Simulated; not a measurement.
Values are calculated unless marked as measured or tabulated.
Bh II, configuration [Rn] 5f14 6d4 7s2.

Level of theory: Dirac Kohn-Sham, exchange-only LDA, spin-unpolarised, spherical densities, finite nucleus; open shells fill j = l - 1/2 first; Fermi nuclear charge, rms radius 5.97 fm (estimated from 0.836 A^(1/3) + 0.57 fm) (a radial shooting solver on a logarithmic mesh with Libxc functionals).

Energy parts (eV):
total: -1136369.14
kinetic: 1545755.27
electron-nucleus: -3076582.26
Hartree: 411014.98
exchange: -16557.13

Orbitals (lengths in bohr, moments of r in powers of bohr):
1s1/2: occ. 2; eigenvalue (eV) -169132.4; <r^2> 0.0001654; <r^4> 8.355e-08
2s1/2: occ. 2; eigenvalue (eV) -33616.76; <r^2> 0.002369; <r^4> 0.00001035
2p1/2: occ. 2; eigenvalue (eV) -32686.19; <r^2> 0.001556; <r^4> 5.535e-06
2p3/2: occ. 4; eigenvalue (eV) -24304.95; <r^2> 0.002705; <r^4> 0.00001446
3s1/2: occ. 2; eigenvalue (eV) -8886.834; <r^2> 0.01553; <r^4> 0.0003701
3p1/2: occ. 2; eigenvalue (eV) -8437.651; <r^2> 0.01365; <r^4> 0.0003019
3p3/2: occ. 4; eigenvalue (eV) -6432.899; <r^2> 0.01963; <r^4> 0.0006038
3d3/2: occ. 4; eigenvalue (eV) -5724.688; <r^2> 0.01444; <r^4> 0.0003670
3d5/2: occ. 6; eigenvalue (eV) -5362.499; <r^2> 0.01597; <r^4> 0.0004403
4s1/2: occ. 2; eigenvalue (eV) -2468.610; <r^2> 0.07015; <r^4> 0.007042
4p1/2: occ. 2; eigenvalue (eV) -2252.618; <r^2> 0.06842; <r^4> 0.006856
4p3/2: occ. 4; eigenvalue (eV) -1692.032; <r^2> 0.09309; <r^4> 0.01253
4d3/2: occ. 4; eigenvalue (eV) -1352.860; <r^2> 0.08915; <r^4> 0.01210
4d5/2: occ. 6; eigenvalue (eV) -1258.051; <r^2> 0.09636; <r^4> 0.01407
4f5/2: occ. 6; eigenvalue (eV) -811.2616; <r^2> 0.08413; <r^4> 0.01205
4f7/2: occ. 8; eigenvalue (eV) -783.9246; <r^2> 0.08734; <r^4> 0.01293
5s1/2: occ. 2; eigenvalue (eV) -610.4480; <r^2> 0.2767; <r^4> 0.1066
5p1/2: occ. 2; eigenvalue (eV) -516.5813; <r^2> 0.2897; <r^4> 0.1187
5p3/2: occ. 4; eigenvalue (eV) -361.5908; <r^2> 0.3937; <r^4> 0.2195
5d3/2: occ. 4; eigenvalue (eV) -224.4293; <r^2> 0.4570; <r^4> 0.3095
5d5/2: occ. 6; eigenvalue (eV) -201.9991; <r^2> 0.4967; <r^4> 0.3663
6s1/2: occ. 2; eigenvalue (eV) -104.0123; <r^2> 1.245; <r^4> 2.204
6p1/2: occ. 2; eigenvalue (eV) -73.0114; <r^2> 1.476; <r^4> 3.189
6p3/2: occ. 4; eigenvalue (eV) -45.2796; <r^2> 2.213; <r^4> 7.314
5f5/2: occ. 6; eigenvalue (eV) -44.9212; <r^2> 0.7999; <r^4> 1.161
5f7/2: occ. 8; eigenvalue (eV) -40.8344; <r^2> 0.8459; <r^4> 1.313
7s1/2: occ. 2; eigenvalue (eV) -13.7388; <r^2> 8.437; <r^4> 107.2
6d3/2: occ. 4; eigenvalue (eV) -12.5418; <r^2> 4.709; <r^4> 39.40
6d5/2: occ. 0; eigenvalue (eV) -10.7551; <r^2> 5.499; <r^4> 54.45

The highest occupied level is 6d3/2 at -12.542 eV. Summed over all electrons, <r^2> = 72.19 bohr^2, which gives a Langevin (diamagnetic) susceptibility term of -57.2 x 10^-6 cm^3/mol. For comparison, the ionisation energy in NIST's Atomic Spectra Database is 17.5 eV (semi-empirical). In exact Kohn-Sham theory the highest level is minus the ionisation energy, but local and semilocal functionals leave it too shallow, through self-interaction and a potential that decays too fast; potentials with the right tail come closer. The electron density at the nucleus is 2.234e+07 e/bohr^3.

Beside tabulated values, note that spin-unpolarised runs miss the spin-polarisation part of the exchange energy of open shells.

Run time: the run behind this took 0.26 s of wall time on one thread (processor not recorded).
